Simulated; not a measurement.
Values are calculated unless marked as measured or tabulated.
Species: Tc. Configuration: [Kr] 4d5 5s2.

Code: a radial shooting solver on a logarithmic mesh with Libxc functionals. Model: scalar-relativistic Kohn-Sham, PBEsol, spin-polarised, spherical densities, point nucleus; open shells are filled with parallel spins first (spin-orbit coupling, left out, can overturn this in heavy ions).

Energy parts (eV):
part                       energy
total                 -116559.739
kinetic                120348.660
electron-nucleus      -280989.913
Hartree                 47513.077
exchange-correlation    -3431.564

Orbitals (lengths in bohr, moments of r in powers of bohr):
\begin{tabular}{lrrr}
orbital & occ. & eigenvalue (eV) & <r^4> \\ \hline
1s up & 1 & -20855.43 & 6.529e-06 \\
1s down & 1 & -20855.43 & 6.529e-06 \\
2s up & 1 & -2975.510 & 0.001199 \\
2s down & 1 & -2974.901 & 0.001199 \\
2p up & 3 & -2663.476 & 0.0008589 \\
2p down & 3 & -2663.014 & 0.0008585 \\
3s up & 1 & -517.7318 & 0.06057 \\
3s down & 1 & -517.3779 & 0.06046 \\
3p up & 3 & -415.3698 & 0.06640 \\
3p down & 3 & -414.9730 & 0.06619 \\
3d up & 5 & -249.6487 & 0.07054 \\
3d down & 5 & -249.0603 & 0.07007 \\
4s up & 1 & -74.3038 & 2.456 \\
4s down & 1 & -71.2426 & 2.407 \\
4p up & 3 & -46.4053 & 3.989 \\
4p down & 3 & -43.1013 & 3.951 \\
4d up & 5 & -7.8303 & 25.63 \\
4d down & 0 & -4.5724 & 42.98 \\
5s up & 1 & -5.5965 & 219.8 \\
5s down & 1 & -4.2740 & 337.8 \\
5p up & 0 & -1.6064 & 1026 \\
5p down & 0 & -1.1149 & 1937 \\
\end{tabular}

The highest occupied level is 5s down at -4.274 eV. The configuration is held as typed, so some empty levels lie below it. The density falls to 0.001 e/bohr^3 at r = 4.75 bohr.

Time and hardware: the run behind this needed 0.3 s on one thread (processor not recorded).
